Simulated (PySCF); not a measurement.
In(H)(F)2(SH2) (F2H3InS), SMILES S.[F][InH][F] (of its parts, which are bonded in the computed structure), neutral, multiplicity 1. Atoms are numbered in the order given.

```xyz
7

In     0.6168    -0.2625     0.0000
H      1.4601    -1.7324     0.0000
F      0.3406     0.9233     1.5620
F      0.3406     0.9233    -1.5620
S     -2.1402    -0.2094     0.0000
H     -1.7864     0.6627     0.9821
H     -1.7864     0.6627    -0.9821
```
Charge 0, spin multiplicity 1.

Geometry: PBE0-D3(BJ)/def2-SVP. The def2 effective core potentials stand for the cores of In; spin–orbit coupling is left out.

Method: PySCF with M06-2X/def2-TZVP.

Atomic charges (e):

```json
[
 {"atom": "In1", "Löwdin": "___", "Mulliken": "0.97"},
 {"atom": "H2", "Löwdin": "-0.08", "Mulliken": "-0.04"},
 {"atom": "F3", "Löwdin": "-0.33", "Mulliken": "-0.58"},
 {"atom": "F4", "Löwdin": "-0.33", "Mulliken": "-0.58"},
 {"atom": "S5", "Löwdin": "___", "Mulliken": "-0.28"},
 {"atom": "H6", "Löwdin": "___", "Mulliken": "0.25"},
 {"atom": "H7", "Löwdin": "___", "Mulliken": "0.25"}
]
```

Question: Some entries are withheld; supply them. (Estimate from the structure and the level; the computed values follow.)

Answer: 
- In1, Löwdin: 0.30
- S5, Löwdin: 0.24
- H6, Löwdin: 0.10
- H7, Löwdin: 0.10
